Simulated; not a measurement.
Rn55+, configuration [Ar] 3d10 4s2 4p1 (the NIST ground configuration).

Calculated with a radial shooting solver on a logarithmic mesh with Libxc functionals: scalar-relativistic Kohn-Sham, LDA (Slater exchange, VWN5 correlation), spin-polarised, spherical densities, finite nucleus; open shells are filled with parallel spins first (spin-orbit coupling, left out, can overturn this in heavy ions); Fermi nuclear charge, rms radius 5.6915 fm.

Energy parts (Ry):
part                       energy
total                 -42281.1069
kinetic                49071.4558
electron-nucleus      -98045.3698
Hartree                 7260.4480
exchange-correlation    -567.6410

Orbitals (lengths in bohr, moments of r in powers of bohr; r(90%) holds 90 % of the orbital's charge):
orbital	occ.	eigenvalue (Ry)	r(90%)
1s up	1	-7470.783	0.0277
1s down	1	-7470.675	0.0277
2s up	1	-1547.412	0.0984
2s down	1	-1547.346	0.0984
2p up	3	-1348.441	0.0945
2p down	3	-1348.352	0.0945
3s up	1	-540.9822	0.235
3s down	1	-540.8782	0.235
3p up	3	-484.1701	0.242
3p down	3	-484.0540	0.242
3d up	5	-431.9296	0.225
3d down	5	-431.8260	0.225
4s up	1	-265.9592	0.447
4s down	1	-265.4555	0.447
4p up	1	-244.4131	0.466
4p down	0	-243.9046	0.466

The highest occupied level is 4p up at -3325.4 eV. For comparison, the ionisation energy in NIST's Atomic Spectra Database is 3510 eV (theoretical). In exact Kohn-Sham theory the highest level is minus the ionisation energy, but local and semilocal functionals leave it too shallow, through self-interaction and a potential that decays too fast; potentials with the right tail come closer.

Run time: the calculation behind this took 0.16 s of wall time on one thread (processor not recorded).
